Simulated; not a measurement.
Reactions of `N[SiH2]OBF`.

Program: an electronic-structure code. Geometries: PBE0-D4/def2-TZVP. ΔE: electronic, gas phase. CCSD(T)/CBS adds triple-zeta CCSD(T) − MP2 to the extrapolated MP2 energy (def2 sets, frozen cores). This one scheme is used for every species. Functionals use def2-TZVPP. def2 core potentials past Kr. For Mg, Se, Te outer-core shells are correlated without core-valence functions, which leaves a few kJ/mol of doubt a bond. Scalar relativity is left out up to krypton. One conformer a species, not always the lowest.

```tsv
reaction	ωB97M-V (kJ/mol)	r2SCAN-D4 (kJ/mol)	MP2/CBS(def2) (kJ/mol)
`N[SiH2]OBF` + `BBN` → `NBBF` + `BO[SiH2]N`	21	26	19
`N[SiH2]OBF` + `B[TeH]` → `B[Te][SiH2]N` + `OBF`	51	45	39
`N[SiH2]OBF` + `C[O][MgH]` → `BO[SiH2]N` + `C[O][Mg][F]`	-9	-12	-31
`N[SiH2]OBF` + H–F → `N[SiH2]F` + `OBF`	-52	-53	-46
`N[SiH2]OBF` + `OB(Cl)CF` → `N[SiH2]B(O)Cl` + `FBOCF`	176	170	183
`N[SiH2]OBF` + `FC[SiH2]F` → `N[SiH2][SiH2]F` + `FBOCF`	163	153	173
`N[SiH2]OBF` + `NC[SiH3]` → `N[SiH2]C(N)[SiH3]` + `OBF`	107	106	108
`N[SiH2]OBF` + `N[Si](O)(F)F` → `N[SiH2]O[Si](N)(F)F` + `OBF`	-22	-21	-21
`N[SiH2]OBF` + `N[SiH](N)F` → `N[SiH2]N[SiH](N)F` + `OBF`	33	34	34
`N[SiH2]OBF` + H₂Se → `N[SiH2][SeH]` + `OBF`	38	34	32
```

Question: Give the CCSD(T)/CBS values in the same order. (Estimate.)

Answer: the program gave: 18, 47, -22, -47, 174, 162, 109, -21, 34, 36 kJ/mol.

Largest T1 diagnostic: 0.015, for `B[TeH]`.

Wall-clock times of runs on species here (2 to 15 atoms): PBE0-D4/def2-TZVPP single point (24 runs), 0.15 to 8.5 s each on 2 to 4 threads, plus one NVIDIA H100 GPU for 3 of the runs; PBE0-D4/def2-TZVP vibrational analysis (19 runs), 1.2 s to 2.9 min each on 2 to 4 threads. They ran on various AMD EPYC, Arm Neoverse and Intel Xeon processors (where recorded). Some hosts and some GPUs were shared, so the times are rough. The program was a development build.
